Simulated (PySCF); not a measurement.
NICS in one family of compounds.

NICS is the negative of the GIAO shielding at a point without a nucleus: at the ring centre (0) and 1 Å above and below it (1); zz is the component along the ring normal. Level: GIAO PBE0/pcSseg-1 (PySCF, non-relativistic, gas phase) on the GFN2-xTB geometries, one conformer each. Atom numbers follow the mapped SMILES.

Question: Order these rings by mean NICS(1)zz, lowest (most negative) first (ppm).
A. ring C3–N4–N5–N7–C8 in `[CH2:1]=[CH:2][c:3]1[n:4][n:5]([CH3:6])[n:7][c:8]1[CH3:9]`
B. ring C3–N4–N5–N7–C8 in `[CH:1]#[C:2][c:3]1[n:4][n:5]([CH3:6])[n:7][c:8]1[CH3:9]`
C. ring C4–C5–N6–N7–N9 in `[CH3:1][C:2](=[O:3])[c:4]1[cH:5][n:6][n:7]([CH3:8])[n:9]1`

Answer: C (-31.6), B (-30.0), A (-28.9).

| SMILES | ring | NICS(0) | NICS(1) | NICS(1)zz | HOMA | rms pucker (Å) | ring atoms with four or more neighbours |
| --- | --- | --- | --- | --- | --- | --- | --- |
| CC(=O)c1cnn(C)n1 | 5-membered ring with 3 N; formal bonds all aromatic | -12.8 | -13.1 | -31.6 | 0.97 | 0.00 | 0 |
| C#Cc1nn(C)nc1C | 5-membered ring with 3 N; formal bonds all aromatic | -12.6 | -12.6 | -30.0 | 0.96 | 0.00 | 0 |
| C=Cc1nn(C)nc1C | 5-membered ring with 3 N; formal bonds all aromatic | -11.2 | -12.2 | -28.9 | 0.96 | 0.00 | 0 |

NICS(0) gives the same order. The isotropic NICS(1) gives the same order. HOMA uses Krygowski's 1993 parameters. NICS(1) and NICS(1)zz are means over the two faces.

Cost: 3 timed runs behind this (PBE0/pcSseg-1 NMR shielding; inputs of 16 to 18 atoms) needed 27 s to 1.8 min of wall time each, on one thread of Arm Neoverse V1 (where recorded). Some hosts were shared, so the times are rough.
